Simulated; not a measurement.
Values are calculated unless marked as measured or tabulated.
All-electron atom: Tl80+ in 2p1 (not the ground configuration).

Code: a radial shooting solver on a logarithmic mesh with Libxc functionals. Model: scalar-relativistic Kohn-Sham, LDA (Slater exchange, Perdew-Wang correlation), spin-polarised, spherical densities, finite nucleus; open shells are filled with parallel spins first (spin-orbit coupling, left out, can overturn this in heavy ions); Fermi nuclear charge, rms radius 5.4759 fm.

Energy parts (hartree):
total: -861.9964
kinetic: 927.7253
electron-nucleus: -1790.8076
Hartree: 7.9043
exchange-correlation: -6.8184

Orbitals (lengths in bohr, moments of r in powers of bohr; r(90%) holds 90 % of the orbital's charge):
| orbital | occ. | eigenvalue (hartree) | r(90%) | <r^2> | <1/r> | <r^4> |
|---|---|---|---|---|---|---|
| 1s up | 0 | -3620.139 | 0.0295 | 0.0003606 | 100.2 | 3.564e-07 |
| 2p up | 1 | -856.3485 | 0.0932 | 0.004020 | 22.11 | 0.00003114 |
| 3p up | 0 | -377.4571 | 0.216 | 0.02474 | 9.715 | 0.0009223 |
| 3d up | 0 | -365.3252 | 0.191 | 0.01836 | 9.267 | 0.0005481 |

The highest occupied level is 2p up at -23302 eV. The configuration is held as typed, so some empty levels lie below it. The density falls to 0.001 e/bohr^3 at r = 0.24 bohr.

Cost: the calculation behind this needed 0.03 s of wall time on one thread (processor not recorded).
